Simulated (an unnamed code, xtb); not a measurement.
**Two structures of CH3GaOSi**

Structure I: a singlet given by its coordinates. Structure II: a singlet given by its coordinates. Both are isolated molecules in the gas phase, relaxed with B3LYP-D3(BJ)/def2-SVP.

I (Å):

```yaml
atoms:
  - { symbol: C, position_ang: [-1.6663, 0.1548, -0.0087] }
  - { symbol: Ga, position_ang: [-1.7318, -1.5951, -3.9777] }
  - { symbol: O, position_ang: [-1.0337, -0.7103, -2.5364] }
  - { symbol: Si, position_ang: [-0.2545, 0.1107, -1.3129] }
  - { symbol: H, position_ang: [-1.3820, 0.6671, 0.9251] }
  - { symbol: H, position_ang: [-2.5517, 0.6625, -0.4353] }
  - { symbol: H, position_ang: [-1.9794, -0.8777, 0.2356] }
```

Close contacts (Å): C1–Si4 1.92, Ga2–O3 1.83, O3–Si4 1.67, C1–H5 1.10, C1–H6 1.11, C1–H7 1.11.

II (Å):

```json
{"atom": "C", "x (Å)": "-0.6199", "y (Å)": "-0.5068", "z (Å)": "-0.8922"}
{"atom": "Ga", "x (Å)": "3.2740", "y (Å)": "1.4731", "z (Å)": "0.5213"}
{"atom": "O", "x (Å)": "1.7464", "y (Å)": "0.4700", "z (Å)": "0.6415"}
{"atom": "Si", "x (Å)": "0.3441", "y (Å)": "-0.3672", "z (Å)": "0.5036"}
{"atom": "H", "x (Å)": "-1.5390", "y (Å)": "-1.0990", "z (Å)": "-0.8525"}
{"atom": "H", "x (Å)": "-0.0152", "y (Å)": "-1.0221", "z (Å)": "1.7825"}
{"atom": "H", "x (Å)": "-0.3848", "y (Å)": "-0.0376", "z (Å)": "-1.8507"}
```

Close contacts (Å): C1–Si4 1.70, Ga2–O3 1.83, O3–Si4 1.64, C1–H5 1.09, C1–H7 1.09, Si4–H6 1.48.

Problem. Estimate which is lower in electronic energy at CCSD(T)/def2-TZVP, and by roughly how much.

Solution. The CCSD(T)/def2-TZVP calculation puts structure I lower, by 8.5 kcal/mol.

Level by level:

| level | geometry | E(II) − E(I) (kcal/mol) | departure from the last row (kcal/mol) | job, with rough time for the two |
| --- | --- | --- | --- | --- |
| GFN2-xTB | GFN2-xTB | +10.7 | +2.2 | optimisation |
| HF/STO-3G | GFN2-xTB | +57.0 | +48.4 | single point, 1.8 s |
| r2SCAN-D4/def2-SVP | GFN2-xTB | +8.5 | 0.0 | single point, 3.3 s |
| B3LYP-D3(BJ)/def2-SVP | B3LYP-D3(BJ)/def2-SVP | +10.6 | +2.1 | optimisation, 35 s |
| HF/def2-TZVP | B3LYP-D3(BJ)/def2-SVP | +8.8 | +0.3 | part of the CCSD(T) run |
| MP2/def2-TZVP | B3LYP-D3(BJ)/def2-SVP | +6.7 | −1.8 | part of the CCSD(T) run |
| CCSD(T)/def2-TZVP | B3LYP-D3(BJ)/def2-SVP | +8.5 |  | single point, 86 s |

The levels shown agree on the order. The largest departure from CCSD(T)/def2-TZVP is that of HF/STO-3G, 48.4 kcal/mol.

With harmonic frequencies from B3LYP-D3(BJ)/def2-SVP (ideal gas, rigid rotor, one conformer each, 298.15 K, 1 atm): on the last row, ΔE + ΔZPE = +7.2 kcal/mol. A mode under 50 cm⁻¹ makes harmonic enthalpies and free energies unreliable, so none is given.

The correlated steps freeze 16 core orbitals; the filled d shell of Ga is correlated, in a basis made for valence electrons. Programs: unnamed code, xtb 6.7.1; the last row on 2 threads of Arm Neoverse V1 on a shared host.
